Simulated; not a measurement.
All-electron atom: Po4+ in [Hg]. Method: Dirac Kohn-Sham, OLYP, spin-unpolarised, spherical densities, finite nucleus; Fermi nuclear charge, rms radius 5.5628 fm; computed with a radial shooting solver on a logarithmic mesh with Libxc functionals.

Radial electron density D(r) = 4 pi r^2 rho(r):

r (bohr)  D(r) (e/bohr)
0.001925          34.63
0.002224          41.36
0.002589          49.46
0.00299           58.06
0.003453          67.45
0.003987          77.43
0.004642          88.24
0.005361          98.29
0.006191          107.6
0.00715           115.4
0.008324          121.4
0.009613          124.3
0.0111            124.4
0.01282           121.8
0.01493           117.2
0.01724           112.7
0.01991           110.1
0.02299           111.4
0.02677           118.3
0.03091           129.6
0.0357            143.0
0.04123           154.2
0.048             158.9
0.05543           154.3
0.06402           142.9
0.07393           131.1
0.08607           126.3
0.0994            132.4
0.1148            144.2
0.1326            150.7
0.1543            141.8
0.1782            119.7
0.2058            96.98
0.2377            87.04
0.2768            92.80
0.3196            101.8
0.3691            100.0
0.4263            83.92
0.4963            60.11
0.5731            42.03
0.6619            32.58
0.7644            28.84
0.8899            25.77
1.028             21.29
1.187             15.81
1.371             10.69
1.596             6.540
1.843             3.831
2.128             2.059
2.458            0.9850
2.862            0.3865
3.305            0.1311
3.817           0.03417
4.408          0.006326
5.131         0.0006987

D(r) has 4 maxima, at r = 0.0103, 0.0480, 0.133, 0.338 bohr, and minima at 0.0206, 0.0847, 0.242 bohr, inside which lie 2.04, 10.98, 30.17 electrons.

Time and hardware: the run behind this took 0.24 s of wall time on one thread (processor not recorded).
